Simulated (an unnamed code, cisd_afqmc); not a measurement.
Species: CH$_{4}$Si, charge 0, singlet. CH4Si (methylidenesilane, SMILES [SiH2]=C).
B3LYP-D3(BJ)/def2-TZVP minimum from the unnamed code:
```xyz
6

C     -1.1498    -0.0548    -0.0450
Si     0.5479     0.0261     0.0215
H     -1.7685     0.8316    -0.0996
H     -1.6839    -0.9961    -0.0356
H      1.3979    -1.1745     0.0958
H      1.2833     1.3023     0.0091
```
Charge 0, spin multiplicity 1.

Atomisation energy term by term, kcal/mol (programs: unnamed code, cisd_afqmc). Open shells are spin-unrestricted; no spin-orbit coupling. Cores are frozen in correlated methods. Rows without X2C or -DK are non-relativistic. AFQMC/CISD: phaseless, guided by CISD from CCSD amplitudes; bars are statistical, one sigma. Outlying blocks are dropped, and bars are widened where a walk drifts. Over all cases where full CI ran beside it in this data, AFQMC minus full CI had a median of +0.1 mEh and passed +0.4 mEh in a tenth of the cases. CBS(X,Y): correlation extrapolated as X^-3, Hartree-Fock from the larger set (Q,5: extrapolated as (X+1)exp(-9√X)). A bracket is a step between two methods taken in the basis named. 'core' is core correlation in cc-pwCVTZ (1s frozen past Ne), 'X2C' scalar relativity in cc-pVTZ-DK, both at CCSD(T). For partners of very few electrons the exact lower level stands in for a higher one. The restricted determinant of CH4Si (C=[SiH2], singlet) is unstable towards broken spin symmetry in at least one set run.

```json
[
 {"term": "Hartree-Fock", "basis": "CBS(cc-pV(Q+d)Z,cc-pV(5+d)Z)", "kcal/mol": "342.06"},
 {"term": "CCSD correlation", "basis": "CBS(cc-pV(Q+d)Z,cc-pV(5+d)Z)", "kcal/mol": "112.07"},
 {"term": "(T)", "basis": "CBS(cc-pV(Q+d)Z,cc-pV(5+d)Z)", "kcal/mol": "6.84"},
 {"term": "CCSDT(Q) - CCSD(T)", "basis": "cc-pV(T+d)Z", "kcal/mol": "0.33"},
 {"term": "CCSDTQ - CCSDT(Q)", "basis": "cc-pV(D+d)Z", "kcal/mol": "-0.05"},
 {"term": "core correlation", "basis": "cc-pwCVTZ", "kcal/mol": "1.03"},
 {"term": "scalar relativity", "basis": "X2C, cc-pVTZ-DK", "kcal/mol": "-0.75"},
 {"term": "minus zero-point energy", "basis": "B3LYP-D3(BJ)/def2-TZVP, harmonic", "kcal/mol": "-25.14"},
 {"term": "sum: D0", "basis": "", "kcal/mol": "436.4"}
]
```

The step beyond CCSD(T) by other levels: CCSDTQ in cc-pV(D+d)Z 0.54; AFQMC/CISD in cc-pV(D+d)Z 0.14 ± 0.27; CCSDT(Q) in cc-pV(D+d)Z 0.59 kcal/mol.
